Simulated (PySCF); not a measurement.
Gas-phase reaction: 2 InCH3 + 2 CH4 = 2 InH3 + C4H8 (1-butene)

Computed with PySCF (xtb for GFN2) and rigid-rotor harmonic-oscillator thermochemistry at 1 bar. † marks an energy on the PBE0/def2-TZVP geometry and frequencies; other levels use their own. CCSD(T) freezes the core. All species are closed-shell singlets. In: scalar-relativistic def2 core potential, no spin-orbit coupling. InCH3, InH3: computed as isolated molecules; such fragments, hydroxides, amides, oligomers or adducts are transient or little studied in the gas. CCSD(T) isn't extrapolated to the basis-set limit.

```json
[
 {"level": "BLYP/def2-TZVP†", "ΔH°(298 K), kJ": "?"},
 {"level": "CCSD(T)/def2-SVP†", "ΔH°(298 K), kJ": "?"},
 {"level": "GFN2-xTB", "ΔH°(298 K), kJ": "?"},
 {"level": "PBE0/def2-QZVP†", "ΔH°(298 K), kJ": "231"},
 {"level": "PBE0/def2-SVP†", "ΔH°(298 K), kJ": "215"},
 {"level": "LDA/def2-TZVP†", "ΔH°(298 K), kJ": "174"}
]
```

Task: Some entries are withheld; supply them.

Result: 
- BLYP/def2-TZVP†, ΔH°(298 K), kJ: 282
- CCSD(T)/def2-SVP†, ΔH°(298 K), kJ: 206
- GFN2-xTB, ΔH°(298 K), kJ: 218
